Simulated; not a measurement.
FH$_{2}$ISSi (`F[SiH](S)I`). Charge 0, multiplicity 1. I takes the def2 core potential.

Cartesian coordinates in Å:
```
F 0.8921 -0.2458 1.5365
Si 0.5025 -0.1192 -0.0012
S -1.3641 -1.0138 -0.4080
I 0.5243 2.2498 -0.5166
H 1.5156 -0.8336 -0.7990
H -2.0704 -0.0374 0.1883
```

What are the harmonic wavenumbers in cm⁻¹ at PBE0-D4/def2-TZVP (finite differences of forces, unscaled)? (Best estimate.)

The program gave: 117, 193, 203, 252, 369, 538, 673, 796, 850, 907, 2278, 2707.

Is this a minimum?

Yes, all 12 modes are real.

Give the ideal-gas thermochemistry at 298.15 K and 1 bar (rigid rotor, harmonic oscillator; point group C1, symmetry number 1).

Zero-point energy 59.1 kJ/mol; H(298) − E = 77.4 kJ/mol; entropy 344.7 J/(mol·K), of which translation 175.4, rotation 120.3, vibration 48.9; G(298) − E = -25.4 kJ/mol.

Wall times of runs on this molecule (6 atoms): PBE0-D4/def2-TZVP relaxation, 30 s; PBE0-D4/def2-TZVP vibrational analysis, 1.7 min. They ran on 2 threads of Arm Neoverse V2. The hosts were shared with other jobs. The program was a development build.
